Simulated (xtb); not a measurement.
xtb input (GFN2-xTB):

```bash
xtb mol.xyz --gfn 2 --sp --chrg 0 --uhf 1
```
mol.xyz:
```
2

Sc    -0.00000000    -0.00000000    -0.45833916
O      0.00000000     0.00000000     1.20314028
```

Output:

```
-----------------------------------------------------------
     |                   =====================                   |
     |                           x T B                           |
     |                   =====================                   |
     |                         S. Grimme                         |
     |          Mulliken Center for Theoretical Chemistry        |
     |                    University of Bonn                     |
      -----------------------------------------------------------

   xtb is free software: you can redistribute it and/or modify it under
   the terms of the GNU Lesser General Public License as published by
   the Free Software Foundation, either version 3 of the License, or
   (at your option) any later version.

   xtb is distributed in the hope that it will be useful,
   but WITHOUT ANY WARRANTY; without even the implied warranty of
   MERCHANTABILITY or FITNESS FOR A PARTICULAR PURPOSE.  See the
   GNU Lesser General Public License for more details.

   Cite this work as:
   * C. Bannwarth, E. Caldeweyher, S. Ehlert, A. Hansen, P. Pracht,
     J. Seibert, S. Spicher, S. Grimme, WIREs Comput. Mol. Sci., 2020, 11,
     e01493. DOI: 10.1002/wcms.1493

   for GFN2-xTB:
   * C. Bannwarth, S. Ehlert and S. Grimme., J. Chem. Theory Comput., 2019,
     15, 1652-1671. DOI: 10.1021/acs.jctc.8b01176
   for GFN1-xTB:
   * S. Grimme, C. Bannwarth, P. Shushkov, J. Chem. Theory Comput., 2017,
     13, 1989-2009. DOI: 10.1021/acs.jctc.7b00118
   for GFN0-xTB:
   * P. Pracht, E. Caldeweyher, S. Ehlert, S. Grimme, ChemRxiv, 2019, preprint.
     DOI: 10.26434/chemrxiv.8326202.v1
   for GFN-FF:
   * S. Spicher and S. Grimme, Angew. Chem. Int. Ed., 2020, 59, 15665-15673.
     DOI: 10.1002/anie.202004239

   for ALPB and GBSA implicit solvation:
   * S. Ehlert, M. Stahn, S. Spicher, S. Grimme, J. Chem. Theory Comput.,
     2021, 17, 4250-4261. DOI: 10.1021/acs.jctc.1c00471

   for ddCOSMO and CPCM-X implicit solvation:
   * M. Stahn, S. Ehlert, S. Grimme, J. Phys. Chem. A,
     2023, XX, XXXX-XXXX. DOI: 10.1021/acs.jpca.3c04382

   for DFT-D4:
   * E. Caldeweyher, C. Bannwarth and S. Grimme, J. Chem. Phys., 2017,
     147, 034112. DOI: 10.1063/1.4993215
   * E. Caldeweyher, S. Ehlert, A. Hansen, H. Neugebauer, S. Spicher,
     C. Bannwarth and S. Grimme, J. Chem. Phys., 2019, 150, 154122.
     DOI: 10.1063/1.5090222
   * E. Caldeweyher, J.-M. Mewes, S. Ehlert and S. Grimme, Phys. Chem. Chem. Phys.
     2020, 22, 8499-8512. DOI: 10.1039/D0CP00502A

   for sTDA-xTB:
   * S. Grimme and C. Bannwarth, J. Chem. Phys., 2016, 145, 054103.
     DOI: 10.1063/1.4959605

   in the mass-spec context:
   * V. Asgeirsson, C. Bauer and S. Grimme, Chem. Sci., 2017, 8, 4879.
[...]

         #    Occupation            Energy/Eh            Energy/eV
      -------------------------------------------------------------
         1        2.0000           -0.6321712             -17.2023
         2        2.0000           -0.4212176             -11.4619
         3        2.0000           -0.3970116             -10.8032
         4        2.0000           -0.3970116             -10.8032
         5        1.0000           -0.3236947              -8.8082 (HOMO)
         6                         -0.2553059              -6.9472 (LUMO)
         7                         -0.2553059              -6.9472
         8                         -0.2542285              -6.9179
         9                         -0.2542285              -6.9179
        10                         -0.2314898              -6.2992
       ...                                ...                  ...
        13                          0.1862488               5.0681
      -------------------------------------------------------------
                  HL-Gap            0.0683888 Eh            1.8610 eV
             Fermi-level           -0.3249267 Eh           -8.8417 eV

 SCC (total)                   0 d,  0 h,  0 min,  0.004 sec
 SCC setup                      ...        0 min,  0.000 sec (  3.494%)
 Dispersion                     ...        0 min,  0.000 sec (  0.874%)
 classical contributions        ...        0 min,  0.000 sec (  0.612%)
 integral evaluation            ...        0 min,  0.000 sec ( 12.911%)
 iterations                     ...        0 min,  0.002 sec ( 67.391%)
 molecular gradient             ...        0 min,  0.000 sec ( 11.153%)
 printout                       ...        0 min,  0.000 sec (  3.121%)

         :::::::::::::::::::::::::::::::::::::::::::::::::::::
         ::                     SUMMARY                     ::
         :::::::::::::::::::::::::::::::::::::::::::::::::::::
         :: total energy              -4.966837001906 Eh    ::
         :: gradient norm              0.052719136253 Eh/a0 ::
         :: HOMO-LUMO gap              1.860953848244 eV    ::
         ::.................................................::
         :: SCC energy                -4.996628083563 Eh    ::
         :: -> isotropic ES            0.066739956146 Eh    ::
         :: -> anisotropic ES          0.006983238864 Eh    ::
         :: -> anisotropic XC         -0.007856509678 Eh    ::
         :: -> dispersion             -0.000850853613 Eh    ::
         :: repulsion energy           0.029791081657 Eh    ::
         :: add. restraining           0.000000000000 Eh    ::
         :: total charge               0.000000000000 e     ::
         :::::::::::::::::::::::::::::::::::::::::::::::::::::

           -------------------------------------------------
          |                Property Printout                |
           -------------------------------------------------

    * Orbital Energies and Occupations

         #    Occupation            Energy/Eh            Energy/eV
      -------------------------------------------------------------
         1        2.0000           -0.6321712             -17.2023
         2        2.0000           -0.4212176             -11.4619
         3        2.0000           -0.3970116             -10.8032
         4        2.0000           -0.3970116             -10.8032
         5        1.0000           -0.3236947              -8.8082 (HOMO)
         6                         -0.2553059              -6.9472 (LUMO)
         7                         -0.2553059              -6.9472
         8                         -0.2542285              -6.9179
         9                         -0.2542285              -6.9179
Note: The following floating-point exceptions are signalling: IEEE_DENORMAL
normal termination of xtb
        10                         -0.2314898              -6.2992
        11                         -0.0730819              -1.9887
        12                         -0.0730819              -1.9887
        13                          0.1862488               5.0681
      -------------------------------------------------------------
                  HL-Gap            0.0683888 Eh            1.8610 eV
             Fermi-level           -0.3249267 Eh           -8.8417 eV

     #   Z          covCN         q      C6AA      α(0)
     1  21 Sc       0.706     0.565  1268.281   110.629
     2   8 O        0.706    -0.565    25.361     6.748

 Mol. C6AA /au·bohr⁶  :       1560.598698
 Mol. C8AA /au·bohr⁸  :     180401.728585
 Mol. α(0) /au        :        117.376868

Wiberg/Mayer (AO) data.
largest (>0.10) Wiberg bond orders for each atom

 ---------------------------------------------------------------------------
     #   Z sym  total        # sym  WBO       # sym  WBO       # sym  WBO
 ---------------------------------------------------------------------------
     1  21 Sc   2.100 --     2 O    2.100
     2   8 O    2.100 --     1 Sc   2.100
 ---------------------------------------------------------------------------

Topologies differ in total number of bonds
Writing topology from bond orders to xtbtopo.mol

molecular dipole:
                 x           y           z       tot (Debye)
 q only:        0.000       0.000      -1.775
   full:        0.000      -0.000      -1.726       4.387
molecular quadrupole (traceless):
                xx          xy          yy          xz          yz          zz
 q only:        1.249       0.000       1.249       0.000       0.000      -2.498
  q+dip:        1.273       0.000       1.273      -0.000       0.000      -2.546
   full:        2.893       0.000       2.893      -0.000       0.000      -5.786

           -------------------------------------------------
          | TOTAL ENERGY               -4.966837001906 Eh   |
          | GRADIENT NORM               0.052719136253 Eh/α |
          | HOMO-LUMO GAP               1.860953848244 eV   |
           -------------------------------------------------

------------------------------------------------------------------------
------------------------------------------------------------------------
 total:
 SCF:
```
